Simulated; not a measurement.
Effect of the nuclear size on neutral darmstadtium, [Rn] 5f14 6d9 7s1. All-electron calculation, Dirac Kohn-Sham, PBE, spin-unpolarised, spherical densities, finite nucleus; open shells fill j = l - 1/2 first; Fermi nuclear charge, rms radius 6.05 fm. Program: a radial shooting solver on a logarithmic mesh with Libxc functionals. The rms radius is varied about that value; shifts are against it.

[
 {"rms radius (fm)": "5.1746", "total energy shift (eV)": "-601", "density at nucleus (e/bohr^3)": "3.351e+07", "1s1/2 shift (meV)": "-216000", "2s1/2 shift (meV)": "-45000", "6s1/2 shift (meV)": "-216", "6p1/2 shift (meV)": "-28.9", "7s1/2 shift (meV)": "-22.4", "6d5/2 shift (meV)": "4.05", "7p1/2 (empty) shift (meV)": "-0.766"},
 {"rms radius (fm)": "5.447", "total energy shift (eV)": "-416", "density at nucleus (e/bohr^3)": "3.202e+07", "1s1/2 shift (meV)": "-150000", "2s1/2 shift (meV)": "-31100", "6s1/2 shift (meV)": "-150", "6p1/2 shift (meV)": "-20.0", "7s1/2 shift (meV)": "-15.5", "6d5/2 shift (meV)": "2.80", "7p1/2 (empty) shift (meV)": "-0.531"},
 {"rms radius (fm)": "6.0522", "total energy shift (eV)": "0", "density at nucleus (e/bohr^3)": "2.917e+07", "1s1/2 shift (meV)": "0.000", "2s1/2 shift (meV)": "0.000", "6s1/2 shift (meV)": "0.000", "6p1/2 shift (meV)": "0.000", "7s1/2 shift (meV)": "0.000", "6d5/2 shift (meV)": "0.000", "7p1/2 (empty) shift (meV)": "0.000"},
 {"rms radius (fm)": "6.5727", "total energy shift (eV)": "362", "density at nucleus (e/bohr^3)": "2.712e+07", "1s1/2 shift (meV)": "130000", "2s1/2 shift (meV)": "27000", "6s1/2 shift (meV)": "130", "6p1/2 shift (meV)": "17.5", "7s1/2 shift (meV)": "13.4", "6d5/2 shift (meV)": "-2.44", "7p1/2 (empty) shift (meV)": "0.467"},
 {"rms radius (fm)": "6.6937", "total energy shift (eV)": "446", "density at nucleus (e/bohr^3)": "2.668e+07", "1s1/2 shift (meV)": "161000", "2s1/2 shift (meV)": "33300", "6s1/2 shift (meV)": "160", "6p1/2 shift (meV)": "21.6", "7s1/2 shift (meV)": "16.6", "6d5/2 shift (meV)": "-3.01", "7p1/2 (empty) shift (meV)": "0.576"}
]

Slopes of the eigenvalues against <r^2> in GHz/fm^2, as finite differences over the two radii next to the reference (eigenvalue slopes, not the field-shift constants of lines): 1s1/2 5000000, 2s1/2 1040000, 6s1/2 4990, 6p1/2 670, 7s1/2 517, 6d5/2 -93.7, 7p1/2 (empty) 17.8.

Timing: 5 timed runs behind this needed 0.21 to 0.22 s of wall time each (median 0.21 s), on one thread (processor not recorded).
